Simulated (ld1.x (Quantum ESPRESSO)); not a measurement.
## Building the RRKJ potential for Ce (PBEsol, scalar-relativistic).

Ce, norm-conserving RRKJ (Kleinman–Bylander form), made with ld1.x (Quantum ESPRESSO) 7.5 (PBEsol, scalar-relativistic). Core [Kr] 4d10, reference 4f2 5s2 5p6 5d0 6s2 6p0. Waves: 5s (bound): rc 2.10 bohr; 5p (bound): rc 2.30 bohr; 5d (bound, empty): rc 2.25 bohr; 4f (bound): rc 1.70 bohr. Local part: all-electron potential smoothed inside 1.30 bohr (lloc = -1). Core correction: a·sin(br)/r model core, default radius (core density twice the valence density). rho0 = 0.01.

Occupied shells without a wave of their own: 6s. They enter only through the test configuration that unscreens the potential, and ld1.x also counts them in the model core charge.

All-electron outer shells of the reference configuration (PBEsol, scalar-relativistic, ld1.x):

```
shell  level (eV)  outermost node (bohr)  outermost maximum (bohr)
   4p     -204.15                   0.33                      0.62
   4d     -104.08                   0.31                      0.66
   5s      -37.56                   0.76                      1.39
   5p      -20.80                   0.81                      1.57
   6s       -3.44                   1.86                      3.91
   5d       -2.13                   0.93                      2.32
   6p       -1.24                   2.23                      5.15
   4f       -0.65                      –                      0.72
```

**Question.** Is a potential produced?

**Answer.** No. ld1.x (Quantum ESPRESSO) 7.5 stopped with "compute_chi: n is too large": near the origin the numerical χ = (ε − T − V_loc)φ did not join its small-r series within 0.05 bohr.

Cost: the run behind this lasted 0.13 s of wall time on one thread (processor not recorded).
